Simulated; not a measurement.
Ar6+, 12 electrons, occupied as [He] 2s2 2p5 3s2 3d1 (not the ground configuration).

Method: scalar-relativistic Kohn-Sham, PBEsol, spin-polarised, spherical densities, finite nucleus; open shells are filled with parallel spins first; Fermi nuclear charge, rms radius 3.4274 fm; computed with a radial shooting solver on a logarithmic mesh with Libxc functionals.

Energy parts (eV):
part                      energy
total                 -13793.633
kinetic                13871.611
electron-nucleus      -31338.125
Hartree                 4371.169
exchange-correlation    -698.288

Orbitals (lengths in bohr, moments of r in powers of bohr; <r^-3> diverges for s and p1/2; r(90%) holds 90 % of the orbital's charge):
| orbital | occ. | eigenvalue (eV) | <r^4> | <r^2> | r(90%) | <r^-3> |
|---|---|---|---|---|---|---|
| 1s up | 1 | -3284.047 | 0.0002520 | 0.009891 | 0.153 | - |
| 1s down | 1 | -3281.503 | 0.0002512 | 0.009876 | 0.153 | - |
| 2s up | 1 | -438.9921 | 0.06505 | 0.1923 | 0.627 | - |
| 2s down | 1 | -434.1038 | 0.06561 | 0.1931 | 0.628 | - |
| 2p up | 3 | -376.0957 | 0.05351 | 0.1613 | 0.595 | 136.5 |
| 2p down | 2 | -370.6298 | 0.05432 | 0.1624 | 0.597 | 135.8 |
| 3s up | 1 | -123.7544 | 3.288 | 1.480 | 1.67 | - |
| 3s down | 1 | -121.0671 | 3.384 | 1.500 | 1.68 | - |
| 3d up | 1 | -81.9949 | 4.607 | 1.632 | 1.83 | 2.203 |
| 3d down | 0 | -79.4414 | 4.900 | 1.681 | 1.86 | 2.130 |

The highest occupied level is 3d up at -81.995 eV. Summed over all electrons, <r^2> = 5.826 bohr^2, which gives a Langevin (diamagnetic) susceptibility term of -4.61 x 10^-6 cm^3/mol. The spin density at the nucleus is -0.567 e/bohr^3 (1s -2.112, 2s 1.089, 3s 0.457). The electron density at the nucleus is 4385 e/bohr^3 (large components only).

Timing: the calculation behind this needed 0.1 s of wall time on one thread of Intel Xeon Platinum 8488C. The host was shared, so the time is rough.
